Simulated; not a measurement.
```yaml
crystal:
  periodic: [false, false, false]
  atoms:
    - {symbol: F, position_ang: [-1.603057, -0.681133, 1.022339]}
    - {symbol: C, position_ang: [-0.607924, -0.156350, 1.117762]}
    - {symbol: C, position_ang: [0.471573, -0.968097, 0.126640]}
    - {symbol: C, position_ang: [-0.339455, 0.473506, -0.450286]}
    - {symbol: Zn, position_ang: [0.556670, 1.831942, -0.679977]}
    - {symbol: H, position_ang: [-0.284029, 0.023579, 1.708756]}
    - {symbol: H, position_ang: [1.393732, -0.971761, 0.337475]}
    - {symbol: H, position_ang: [0.166322, -2.142094, -0.443883]}
    - {symbol: H, position_ang: [-1.081874, 0.279472, -1.023795]}
    - {symbol: H, position_ang: [1.355708, 3.344605, -0.969492]}
basis:
  gaussian: {orbitals: def2-SVPD, fitting: {mean_field: cc-pVTZ-jkfit}, final_grid: {core_spheres: 20, valence_spheres: 16, degree: 47}, nuclear_model: gaussian, point_charges: [{charge: 1.00, position_ang: [5.847, 0.393, -0.279]}]}
hamiltonian: {xc: {name: B3LYP}}
scf: {lower_state_search: full}
output: {forces: true}
```

```sh
$ dft run in.yaml --threads 4 --pin off --events-out ev --progress --plain --max-ram 10444MiB
```

Output, abridged:

```
Functional definition: B3LYP
Error: <dir> the basis set cc-pVTZ-JKFIT has no functions for Zn
```
